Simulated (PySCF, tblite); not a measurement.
Isomers of C4H7ClN2Si, one GFN2-xTB conformer each. Single-point energies are computed at PBE0/pcSseg-1 (PySCF, gas phase, no added dispersion term), electronic only.

Task: Rank them by PBE0/pcSseg-1 energy, lowest first (kcal/mol).
A. `Cc1c(Cl)cnn1[SiH3]`
B. `[H]/[N:8]=[CH:7]\[CH2:6][Si@@H:4]([CH2:3][C:2]#[N:1])[Cl:5]` with C2–C3–Si4–Cl5 -172°, C3–Si4–C6–C7 -54°, Si4–C6–C7–N8 95°
C. `[CH2:1]=[N:2][CH2:3][Si@@H:4]([Cl:5])[CH2:6][C:7]#[N:8]` with C1–N2–C3–Si4 115°, N2–C3–Si4–Cl5 -60°, C3–Si4–C6–C7 72°

Result: B (0.0), C (8.2), A (22.5).

As drawn, the lowest has a C≡N group, a C=N bond and an N–H bond, which the highest lacks; the highest has an aromatic ring and an N–N linkage, which the lowest lacks. GFN2-xTB itself gives, in the same order: 39.8, 41.6, 0.0. GFN2-xTB puts Cc1c(Cl)cnn1[SiH3] lowest instead; measured from each level's own lowest isomer, the values differ by up to 39.8 kcal/mol ([H]/N=C\C[Si@H](Cl)CC#N: 39.8 against 0.0).

Task: Which frontier levels, dipoles and rotational constants go with these structures?

Result: 
```
                 SMILES  HOMO (eV, PBE0/pcSseg-1)  LUMO (eV)  dipole (D)       A, B, C (MHz)
[H]/N=C\C[Si@H](Cl)CC#N                     -7.60      -0.59        3.44   1794, 1054, 777.5
    C=NC[Si@@H](Cl)CC#N                     -7.74      -0.71        3.78   1761, 1004, 727.1
     Cc1c(Cl)cnn1[SiH3]                     -6.81       0.08        2.85  3320, 893.3, 712.8
```

Task: What happens when harmonic zero-point energies from GFN2-xTB frequencies are added?

Result: 
| SMILES | ZPE (kcal/mol) | electronic (kcal/mol) | with ZPE (kcal/mol) |
| --- | --- | --- | --- |
| [H]/N=C\C[Si@H](Cl)CC#N | 65.0 | 0.0 | 0.0 |
| C=NC[Si@@H](Cl)CC#N | 64.3 | 8.2 | 7.4 |
| Cc1c(Cl)cnn1[SiH3] | 63.4 | 22.5 | 20.9 |

The zero-point energies span 1.6 kcal/mol. The order is unchanged.

Task: As an exercise, what shares would exp(−E/RT) give at 1000 K from these electronic energies alone (no entropy, no degeneracies)?

Result: RT = 1.987 kcal/mol: [H]/N=C\C[Si@H](Cl)CC#N 98.4 %, C=NC[Si@@H](Cl)CC#N 1.6 %, Cc1c(Cl)cnn1[SiH3] under 0.1 %.

Wall time of the runs with 15 atoms in the input: PBE0/pcSseg-1 NMR shielding in PySCF (3 runs), 33 to 70 s each. They ran on one thread of various Arm Neoverse and Intel Xeon processors. The hosts were shared, so the times are rough.
